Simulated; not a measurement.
Sb9+, 42 electrons, occupied as [Ar] 3d9 4s2 4p6 4d7 (not the ground configuration). All-electron calculation, scalar-relativistic Kohn-Sham, PBE, spin-polarised, spherical densities, finite nucleus; open shells are filled with parallel spins first (spin-orbit coupling, left out, can overturn this in heavy ions); Fermi nuclear charge, rms radius 4.6802 fm. Program: a radial shooting solver on a logarithmic mesh with Libxc functionals.

Unscreened Slater integrals over Kohn-Sham orbitals (hartree). They are taken over the spin-up orbitals.

integral     value
F0(4d,4d)   1.0172
F2(4d,4d)  0.52277
F4(4d,4d)  0.35081
F0(4d,4p)   1.0646
F2(4d,4p)  0.54966
G1(4d,4p)  0.69891
G3(4d,4p)  0.43768
F0(4d,4s)   1.0902
G2(4d,4s)  0.53975
F0(4p,4p)   1.1207
F2(4p,4p)  0.59155
F0(4p,4s)   1.1508
G1(4p,4s)  0.78606
F0(4s,4s)   1.1840

Derived for the open shells (J is the average intra-shell exchange parameter used in DFT+U). 4d: Racah B = F2/49 - 5 F4/441 = 0.006691 hartree, C = 35 F4/441 = 0.02784 hartree, C/B = 4.16, F4/F2 = 0.671, J = (F2 + F4)/14 = 0.06240 hartree.

Time and hardware: the calculation behind this took 0.22 s (wall time) on one thread (processor not recorded).
